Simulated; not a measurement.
Reactions of C3H10N2 (`CNC(C)N`).

Calculated with an electronic-structure code (gas phase, PBE0-D4/def2-TZVP geometries, no zero-point term in ΔE). CCSD(T)/CBS adds triple-zeta CCSD(T) − MP2 to the extrapolated MP2 energy (def2 sets, frozen cores). This one scheme is used for every species, atoms too. DFT in def2-TZVPP. No spin–orbit coupling; open shells (•) take unrestricted orbitals. Spin–orbit coupling would lower the free atoms: a little for C. Bonds to As are less sure, by a few kJ/mol each and by 10 to 20 or more in all where they break to atoms, as the def2 sets lack core-valence functions. Scalar relativity is left out up to krypton. Each species was taken in one conformer, which may not be the lowest.

| reaction | B2PLYP (eV) | CCSD(T)/CBS(def2) (eV) |
| --- | --- | --- |
| `CNC(C)N` → `[CH2]` (triplet) + `CC(N)N` | 4.11 | 4.20 |
| `CNC(C)N` → 3 C• + 10 H• + 2 N• | 57.51 | 58.02 |
| `CNC(C)N` + `[SiH3]N[AsH2]` → `C[AsH]N[SiH3]` + `CNCN` | -0.13 | -0.10 |
| `CNC(C)N` → `CNCCN` | 0.20 | 0.22 |
| `CNC(C)N` + H–F → `CNC(C)F` + NH₃ | -0.31 | -0.17 |
| `CNC(C)N` + `[SiH3]SS` → `CSS[SiH3]` + `CNCN` | 0.06 | 0.09 |
| `CNC(C)N` → `CNCNC` | 0.43 | 0.49 |

Largest T1 diagnostic: 0.012, for `[SiH3]SS`.

Wall-clock times of runs on species here (2 to 15 atoms): PBE0-D4/def2-TZVPP single point (13 runs), 0.15 to 4.7 s each; PBE0-D4/def2-TZVP vibrational analysis (11 runs), 1.2 s to 4.3 min each. They ran on 2 to 4 threads of various AMD EPYC, Arm Neoverse and Intel Xeon processors (where recorded). Some hosts were shared, and the program was a development build.
